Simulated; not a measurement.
`NC(N)(O)F` and `NC(O)(F)[SiH2]O` differ in one atom or group.

PBE0-D4/def2-TZVP geometries, multiplicity 1. Each molecule was computed in one conformer, which needn't be the lowest.

| property | `NC(N)(O)F` |
| --- | --- |
| size of the dipole moment (PBE/def2-TZVPP) / D | 2.28 |
| HOMO energy (PBE0/def2-TZVPP) / eV | -7.66 |
| HOMO–LUMO gap (PBE0/def2-TZVPP) / eV | 8.45 |
| LUMO energy (B3LYP/def2-TZVPP) / eV | 0.39 |
| LUMO energy (PBE0/def2-TZVPP) / eV | 0.79 |
| size of the dipole moment (B3LYP/def2-TZVPP) / D | 2.39 |

Q: Give the same properties after the change, and the shifts. (An estimate is asked.)

A: the program gave:
| property | `NC(O)(F)[SiH2]O` | shift |
| --- | --- | --- |
| size of the dipole moment (PBE/def2-TZVPP) / D | 1.17 | -1.11 |
| HOMO energy (PBE0/def2-TZVPP) / eV | -7.59 | 0.07 |
| HOMO–LUMO gap (PBE0/def2-TZVPP) / eV | 7.55 | -0.90 |
| LUMO energy (B3LYP/def2-TZVPP) / eV | -0.34 | -0.73 |
| LUMO energy (PBE0/def2-TZVPP) / eV | -0.04 | -0.83 |
| size of the dipole moment (B3LYP/def2-TZVPP) / D | 1.30 | -1.09 |

With PBE0 the HOMO rises by 0.07 eV and the LUMO falls by 0.83 eV, so the gap narrows by about 0.90 eV. PBE moves the HOMO by -0.06 eV and ωB97M-V by 0.17 eV. Dipoles are sizes alone; their direction can turn.

Positive LUMOs are unbound, so they and the gaps depend on the basis.

B3LYP here is the variant with VWN-RPA as its local correlation; programs differ in this.

Wall times of runs on species here (10 to 12 atoms): PBE0-D4/def2-TZVPP single point (2 runs), 2 to 8 s each; B97M-V/def2-TZVPP single point, 6 s; wB97M-V/def2-TZVPP single point (2 runs), 8 to 23 s each; PBE0-D4/def2-TZVP relaxation (2 runs), 20 s to 1.8 min each; PBE0-D4/def2-TZVP vibrational analysis, 90 s. They ran on 4 threads of Arm Neoverse V1 or Intel Xeon at 2.5 GHz. The hosts were shared, and the program was a development build.
